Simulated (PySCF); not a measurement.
## Pr(CH3)3: from a saddle point downhill

PySCF 2.14.0, RKS PBE0, Pr lcecp-1-SVP with ECP48, C def2-SVP, H def2-SVP; non-relativistic Hamiltonian with scalar-relativistic core potentials where named; density fitting; no spin-orbit coupling. Relaxed within the symmetry of its start, the geometry (C3h) is

```xyz
13

Pr    0.0000    0.0000    0.0000
C     2.4797   -0.0215    0.0000
H     2.8986    0.5126   -0.8789
H     2.8986    0.5126    0.8789
H     2.9498   -1.0247    0.0000
C    -1.2213    2.1582    0.0000
H    -1.8932    2.2540   -0.8789
H    -1.8932    2.2540    0.8789
H    -0.5874    3.0669    0.0000
C    -1.2584   -2.1367    0.0000
H    -1.0054   -2.7666   -0.8789
H    -1.0054   -2.7666    0.8789
H    -2.3623   -2.0422    0.0000
```

and its lowest harmonic modes are -99, -29, -29, -23, 100, 100 cm⁻¹ (negative: unstable). It was moved along the lowest mode and relaxed again, within the group C3 that the move left.

Question: Where does it end, and how much lower?

Answer: In C3, 0.183 eV lower, after 33 steps:
```xyz
13

Pr    0.0000    0.0000   -0.8643
C     2.2782    0.0230    0.0435
H     3.0703    0.1179   -0.7271
H     2.4233    0.8696    0.7429
H     2.5047   -0.9003    0.6121
C    -1.1590    1.9615    0.0435
H    -1.6373    2.6000   -0.7271
H    -1.9647    1.6639    0.7429
H    -0.4726    2.6193    0.6121
C    -1.1192   -1.9845    0.0435
H    -1.4331   -2.7180   -0.7271
H    -0.4586   -2.5335    0.7429
H    -2.0321   -1.7190    0.6121
```

Question: How do the contacts change?

Answer: 
| contact | saddle (Å) | end (Å) |
| --- | --- | --- |
| Pr1–C2 (CH3) | 2.480 | 2.453 |
| Pr1–C6 (CH3) | 2.480 | 2.453 |
| Pr1–C10 (CH3) | 2.480 | 2.453 |


Question: Is the end a minimum?

Answer: Yes; lowest modes 56, 65, 65, 80, 101, 101 cm⁻¹.

An lcecp potential fixes the number of 4f electrons, so in runs with it no electron can move into or out of that shell.

State: singlet in the valence, with the 4f electrons in the core potential.

Time and hardware: 4 timed runs behind this (inputs of 13 atoms) needed 61 s to 3.4 min of wall time each, on 2 threads of Arm Neoverse V1. The hosts were shared with other jobs, which can slow a run.
